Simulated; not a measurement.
Neutral copernicium inside a hard spherical wall (all orbitals vanish at R), configuration held at [Rn] 5f14 6d10 7s2 and not refilled when levels cross. Method: scalar-relativistic Kohn-Sham, LDA (Slater exchange, VWN5 correlation), spin-polarised, spherical densities, point nucleus; computed with a radial shooting solver on a logarithmic mesh with Libxc functionals. Eigenvalues in eV for spin up, with the zero of energy where the potential of the charges vanishes at infinity; a dash marks a level that is unbound or too diffuse for the functional's potential to be trusted. A positive occupied level is held by the wall or, in an anion where self-interaction has pushed it up, behind a barrier. The pressure on the wall is -dE/dV.

R (bohr),E (hartree),kinetic (hartree),e(5f),e(6p),e(7s),e(6d),"e(7p, empty)","e(7d, empty)",pressure (GPa)
free,-47047.2374,63505.748,-72.538,-61.381,-9.726,-8.261,-0.937,-,0
20,-47047.2374,63505.749,-72.538,-61.381,-9.726,-8.261,-0.937,1.016,< 0.0001
15,-47047.2374,63505.749,-72.538,-61.381,-9.726,-8.261,-0.931,1.623,< 0.0001
10,-47047.2374,63505.749,-72.537,-61.380,-9.725,-8.259,-0.832,3.197,0.000653
7,-47047.2350,63505.778,-72.422,-61.268,-9.629,-8.158,-0.134,6.690,0.186
5,-47047.1727,63506.283,-70.980,-59.899,-8.357,-6.924,3.296,15.954,10.1
4,-47046.8794,63508.118,-67.175,-56.404,-4.643,-3.699,10.566,30.537,91.9
3.5,-47046.3583,63510.931,-62.634,-52.371,0.349,0.239,19.357,45.758,308
3,-47044.9637,63517.749,-54.171,-45.088,11.141,7.980,37.228,73.443,1160
1.5,-46960.2678,63850.080,86.596,106.68,354.72,205.99,484.57,606.01,287000

Run times: 10 timed runs behind this needed 0.49 to 0.58 s of wall time each (median 0.54 s), on one thread (processor not recorded).
